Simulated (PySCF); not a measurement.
A mixed set of molecules. Computed, not measured: TDDFT PBE0/def2-SVPD, vertical, gas phase, core orbitals frozen in the response (PySCF 2.14.0, density-fitted response routines). Geometries: GFN2-xTB; one conformer of each isolated species. Triplets are in the Tamm–Dancoff approximation. Ions are computed without counter-ions or solvent.

**Question.** Rank by computed lowest triplet energy, highest first.
A. `C(#C)C[n+]1cc[nH]c1`
B. `[SiH3]O[SiH2][SiH2]C`
C. `C[Si@@H](O)[SiH2][SiH3]`
D. `O=CO[C@H]1CC=C1C#N`
E. `C[C@H](F)S(C)(=O)=O`

**Answer.** E (6.93 eV), C (5.45 eV), B (5.30 eV), A (4.49 eV), D (3.54 eV).

```csv
SMILES,T1 (eV),S1 (eV),gap (eV),HOMO (eV),f (S1),α (au),S1 mainly
C[C@H](F)S(C)(=O)=O,6.93,7.52,8.73,-8.47,0.066,65.1,H→L+1 (55%)
C[Si@@H](O)[SiH2][SiH3],5.45,6.30,7.41,-7.98,0.133,104.4,H→L (91%)
C[SiH2][SiH2]O[SiH3],5.30,5.93,7.16,-7.80,0.020,97.4,H→L (98%)
C#CC[n+]1cc[nH]c1,4.49,5.43,6.47,-11.93,0.003,72.2,H→L (97%)
N#CC1=CC[C@@H]1OC=O,3.54,5.84,6.37,-8.26,0.110,79.8,H→L (48%)
```

H and L stand for HOMO and LUMO.

Cost: 5 timed runs behind this (TDDFT PBE0/def2-SVPD; inputs of 14 to 15 atoms) needed 22 s to 1.7 min of wall time each (median 34 s), on one thread of various AMD EPYC, Arm Neoverse and Intel Xeon processors (where recorded). Some hosts were shared with other jobs, which can slow a run.
